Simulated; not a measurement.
Series: Si29H36 with surface Si-H replaced by Si-CH3. Isolated molecules, 0 K electronic values unless said otherwise. Each species was relaxed from one start; no search for lower structures was made at this level. All members: neutral, multiplicity 1. Level: PBE-D3(BJ)/def2-SVP.  Orbital energies are measured against the vacuum level.

| species | k (number of CH3 groups) | HOMO (eV) |
|---|---|---|
| Si29H36 nanodot | 0 | -6.21 |
| Si29H35(CH3)1 nanodot, groups spread as far apart as possible | 1 | -6.14 |
| Si29H34(CH3)2 nanodot, groups spread as far apart as possible | 2 | -6.10 |
| Si29H32(CH3)4 nanodot, groups spread as far apart as possible | 4 | -6.01 |
| Si29H30(CH3)6 nanodot, groups spread as far apart as possible | 6 | -5.92 |
| Si29H27(CH3)9 nanodot, groups spread as far apart as possible | 9 | withheld |
| Si29H24(CH3)12 nanodot, groups spread as far apart as possible | 12 | -5.76 |

Task: Fit HOMO = a + b·x to the 6 complete rows by least squares, with x = k, the number of CH3 groups. Give a, b and the rms residual, and predict the withheld value.

Result: Means of the 6 rows: x̄ = 4.1667, ȳ = -6.0233 eV. Σ(x − x̄)² = 96.833 and Σ(x − x̄)(y − ȳ) = 3.5633, so b = 0.037 and a = ȳ − b·x̄ = -6.177 eV. The rms residual is 0.024 eV. At x = 9 the line gives -5.84 eV. The run for Si29H27(CH3)9 nanodot, groups spread as far apart as possible gave -5.81 eV, so the line is off by 0.03 eV, within twice the rms residual.

Codes: unnamed code.
